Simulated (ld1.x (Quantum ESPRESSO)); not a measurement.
# PBE PAW dataset for americium (Am), scalar-relativistic all-electron reference.

americium (Am), PAW, made with ld1.x (Quantum ESPRESSO) 7.5 (PBE, scalar-relativistic). Core [Xe] 4f14 5d10 5f6, reference 6s2 6p6 6d1 7s2 7p0. Waves: 6s (bound): rcut 1.75, rcutus 2.00 bohr; 7s (bound): rcut 1.75, rcutus 2.00 bohr; 6p (bound): rcut 2.60, rcutus 2.85 bohr; 7p (bound, empty): rcut 2.60, rcutus 2.85 bohr; 6d (bound): rcut 2.20, rcutus 2.75 bohr; 6d channel at 4.1 Ry: rcut 2.20, rcutus 2.75 bohr. Local part: all-electron potential smoothed inside 1.90 bohr (lloc = -1). Core correction: Bessel-smoothed model core, default radius (core density twice the valence density). Augmentation charge: PSQ, inside the norm-conserving radii.

All-electron outer shells of the reference configuration (PBE, scalar-relativistic, ld1.x):

```csv
shell,level (eV),outermost node (bohr),outermost maximum (bohr)
5d,-115.66,0.41,0.75
6s,-54.03,0.73,1.26
6p,-25.33,0.83,1.50
5f,-5.99,0.41,0.95
7s,-4.45,1.64,3.31
6d,-2.10,1.00,2.27
7p,-1.12,2.09,4.81
```

Task: Is a potential produced?

Result: No. ld1.x (Quantum ESPRESSO) 7.5 stopped with "new_paw_hamiltonian: negative rho": the spherical valence density built from the smooth waves and the augmentation charge turned negative at some radius.

The run behind this lasted 0.76 s of wall time on one thread (processor not recorded).
